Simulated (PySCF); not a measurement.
Ge(F)3(SiH3) (F₃GeH₃Si), SMILES [F][Ge]([F])([F])[SiH3]. Heavy atoms are numbered as in [F:1][Ge:2]([F:3])([F:4])[SiH3:5]. Hydrogens are named by the atom that carries them.

Geometry: B3LYP-D3(BJ)/def2-SVP. The structure was generated by enumeration, and PubChem lists no compound with its InChIKey, so it may never have been made.

The numbers are results of PySCF with PBE/def2-TZVP, not measurements.

Atomic charges (e), one atom of each kind:

| atom | meta-Löwdin | Löwdin |
|---|---|---|
| F1 | … | -0.10 |
| Ge2 | … | 0.21 |
| Si5 (SiH3) | … | 0.12 |
| H on Si5 | … | -0.01 |

Complete the blanks. (The exact figures need the calculation; the answer reports its results.)


- F1, meta-Löwdin: -0.46
- Ge2, meta-Löwdin: 1.30
- Si5 (SiH3), meta-Löwdin: 0.19
- H on Si5, meta-Löwdin: -0.03
